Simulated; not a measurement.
Results of a calculation; reference values are marked as such.
All-electron atom: Ni15+ in [Ne] 3s2 3p1 (the NIST ground configuration).

Level of theory: non-relativistic Kohn-Sham, HCTH/407, spin-polarised, spherical densities, point nucleus; open shells are filled with parallel spins first (a radial shooting solver on a logarithmic mesh with Libxc functionals).

Energy parts (hartree):
| part | energy |
|---|---|
| total | -1399.60759 |
| kinetic | 1398.80363 |
| electron-nucleus | -3071.17441 |
| Hartree | 320.61776 |
| exchange-correlation | -47.85458 |

Orbitals (lengths in bohr, moments of r in powers of bohr; <r^-3> diverges for s and p1/2; r(max) is where P^2 peaks):
| orbital | occ. | eigenvalue (hartree) | <r^-3> | <r^2> | r(max) |
|---|---|---|---|---|---|
| 1s up | 1 | -317.3758 | - | 0.004033 | 0.03617 |
| 1s down | 1 | -317.3398 | - | 0.004033 | 0.03617 |
| 2s up | 1 | -53.74806 | - | 0.07072 | 0.2066 |
| 2s down | 1 | -53.72382 | - | 0.07057 | 0.2066 |
| 2p up | 3 | -49.44546 | 612.2 | 0.05558 | 0.1650 |
| 2p down | 3 | -49.40533 | 611.9 | 0.05550 | 0.1651 |
| 3s up | 1 | -19.00913 | - | 0.4492 | 0.5882 |
| 3s down | 1 | -18.79447 | - | 0.4540 | 0.5893 |
| 3p up | 1 | -17.61986 | 125.8 | 0.4388 | 0.5725 |
| 3p down | 0 | -17.40703 | 124.7 | 0.4439 | 0.5736 |
| 3d up | 0 | -15.50917 | 17.85 | 0.3722 | 0.4809 |
| 3d down | 0 | -15.32437 | 17.98 | 0.3746 | 0.4783 |
| 4s up | 0 | -9.46507 | - | 1.672 | 1.219 |
| 4s down | 0 | -9.42404 | - | 1.648 | 1.211 |
| 4p up | 0 | -8.91981 | 44.50 | 1.714 | 1.232 |
| 4p down | 0 | -8.87544 | 46.19 | 1.687 | 1.222 |
| 4f up | 0 | -7.70167 | 1.809 | 1.310 | 0.9489 |
| 4f down | 0 | -7.63139 | 1.750 | 1.322 | 0.9782 |

The highest occupied level is 3p up at -479.46 eV. The density falls to 0.001 e/bohr^3 at r = 1.49 bohr. Virial ratio -V/T = 2.00057. The spin density at the nucleus is 0.251 e/bohr^3 (1s -1.197, 2s -0.160, 3s 1.608), a Fermi contact field of 13.2 T. The electron density at the nucleus is 1.503e+04 e/bohr^3. Summed over all electrons, <r^2> = 1.825 bohr^2, which gives a Langevin (diamagnetic) susceptibility term of -1.45 x 10^-6 cm^3/mol. Spin moment in Bohr magnetons: 1.

Time and hardware: the calculation behind this needed 0.16 s of wall time on one thread (processor not recorded).
